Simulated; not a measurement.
Reactions of BH4NO2, SMILES `NB(O)O`.

Isolated molecules relaxed with PBE0-D4/def2-TZVP; ΔE leaves out vibrations. CCSD(T)/CBS adds triple-zeta CCSD(T) − MP2 to the extrapolated MP2 energy (def2 sets, frozen cores). Small cases extrapolate CCSD(T) itself. DFT in def2-TZVPP. B3LYP here is the variant with VWN-RPA as its local correlation; programs differ in this. For Ge, Se outer-core shells are correlated without core-valence functions, which leaves a few kJ/mol of doubt a bond. Scalar relativity is left out up to krypton. Each species was taken in one conformer, which may not be the lowest.

| reaction | CCSD(T)/CBS(def2) (kJ/mol) |
| --- | --- |
| `NB(O)O` + H–F → `OB(O)F` + NH₃ | ? |
| `NB(O)O` + H₂ → `NBO` + H₂O | ? |
| `NB(O)O` + H₂O → `OB(O)O` + NH₃ | -35 |
| `NB(O)O` + `[OH][GeH3]` → `OB(O)[O][GeH3]` + NH₃ | -47 |
| `NB(O)O` + `O[SiH3]` → `NB(O)O[SiH3]` + H₂O | -9 |
| `NB(O)O` + CH₃NH₂ → `CNB(N)O` + H₂O | 28 |
| `NB(O)O` + `NCF` → `NB(O)NCF` + H₂O | 33 |
| `NB(O)O` + H₂ → `OBO` + NH₃ | ? |
| `NB(O)O` + `C=O` → `NB(O)C=O` + H₂O | 104 |
| `NB(O)O` + `C[SeH]` → `C[Se]B(O)O` + NH₃ | 30 |

Q: Fill in the missing values. (Estimate.)

A: The calculation gave: `NB(O)O` + H–F → `OB(O)F` + NH₃: -49.9 kJ/mol; `NB(O)O` + H₂ → `NBO` + H₂O: +86.3 kJ/mol; `NB(O)O` + H₂ → `OBO` + NH₃: +65.3 kJ/mol.

Largest T1 diagnostic: 0.015, for `C=O`.

Extrapolated directly: `NB(O)O` + H₂ → `NBO` + H₂O; `NB(O)O` + H₂O → `OB(O)O` + NH₃; `NB(O)O` + H₂ → `OBO` + NH₃.

Wall times of runs on species here (2 to 12 atoms): PBE0-D4/def2-TZVPP single point (21 runs), 0.05 to 6.5 s each; PBE0-D4/def2-TZVP vibrational analysis (17 runs), 0.15 s to 2.7 min each. They ran on 2 to 4 threads of various AMD EPYC, Arm Neoverse and Intel Xeon processors (where recorded). Some hosts were shared with other jobs. The program was a development build.
